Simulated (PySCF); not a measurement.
# [Pb(CN)3]+ at several levels of theory

Computed with PySCF 2.14.0 (density fitting, no spin-orbit coupling) at the geometry relaxed with PBE0:

```xyz
7
[Pb(CN)3]+ (singlet)
Pb    0.0000    0.0000    0.0000
C     2.1076    0.0000    0.0000
N     3.2690    0.0000    0.0000
C    -1.0538    1.8252    0.0000
N    -1.6345    2.8311    0.0000
C    -1.0538   -1.8252    0.0000
N    -1.6345   -2.8310    0.0000
```

```csv
level,basis,state,HOMO (eV),gap (eV),charge on Pb1 (e),dipole about the centre of mass (D),largest force component (eV/Å)
PBE0,"Pb def2-SVP with ECP60, C def2-SVP, N def2-SVP",singlet,-15.84,5.46,1.19,0.00,0.01
r2SCAN,the same,singlet,-14.63,3.69,1.17,0.00,0.78
PBE0,"Pb def2-TZVP with ECP60, C def2-TZVP, N def2-TZVP",singlet,-15.82,5.45,1.32,0.00,0.89
```

Charges are Mulliken's, which hang on the basis. The relaxation used the grid (50, 194), these runs (75, 302) or, all-electron (x2c bases, spin-free X2C Hamiltonian), (99, 590).

(1) What does BLYP with Pb def2-SVP with ECP60, C def2-SVP, N def2-SVP give here?

Results:

(1) state singlet, HOMO (eV) -13.98, gap (eV) 3.13, charge on Pb1 (e) 0.97, dipole about the centre of mass (D) 0.00, largest force component (eV/Å) 1.87. Time: 9.5 s on 2 threads of Arm Neoverse N1, with other jobs on the host, from an already converged density.
